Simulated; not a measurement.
Results of a calculation; reference values are marked as such.
The berkelium ion Bk85+, 12 electrons, occupied as [Ne] 3s2 (the NIST ground configuration).

Level of theory: non-relativistic Kohn-Sham, LDA (Slater exchange, Perdew-Wang correlation), spin-unpolarised, spherical densities, point nucleus; relativity is left out, which matters for an element this heavy (a radial shooting solver on a logarithmic mesh with Libxc functionals).

Energy parts (hartree):
part                       energy
total                 -18848.3911
kinetic                18847.0093
electron-nucleus      -38688.7460
Hartree                 1156.1847
exchange-correlation    -162.8391

Orbitals (lengths in bohr, moments of r in powers of bohr; r(max) is where P^2 peaks):
[
 {"orbital": "1s", "occ.": "2", "eigenvalue (hartree)": "-4429.621", "<r>": "0.01558", "r(max)": "0.01035"},
 {"orbital": "2s", "occ.": "2", "eigenvalue (hartree)": "-1015.742", "<r>": "0.06421", "r(max)": "0.05553"},
 {"orbital": "2p", "occ.": "6", "eigenvalue (hartree)": "-998.1283", "<r>": "0.05404", "r(max)": "0.04288"},
 {"orbital": "3s", "occ.": "2", "eigenvalue (hartree)": "-433.2653", "<r>": "0.1484", "r(max)": "0.1426"}
]

The highest occupied level is 3s at -11789.7 eV. Summed over all electrons, <r^2> = 0.08144 bohr^2, which gives a Langevin (diamagnetic) susceptibility term of -0.0645 x 10^-6 cm^3/mol. The electron density at the nucleus is 6.594e+05 e/bohr^3. Virial ratio -V/T = 2.00007. For comparison, the ionisation energy in NIST's Atomic Spectra Database is 13720 eV (theoretical). In exact Kohn-Sham theory the highest level is minus the ionisation energy, but local and semilocal functionals leave it too shallow, through self-interaction and a potential that decays too fast; potentials with the right tail come closer. The density falls to 0.001 e/bohr^3 at r = 0.43 bohr.

Timing: the calculation behind this took 0.04 s on one thread (processor not recorded).
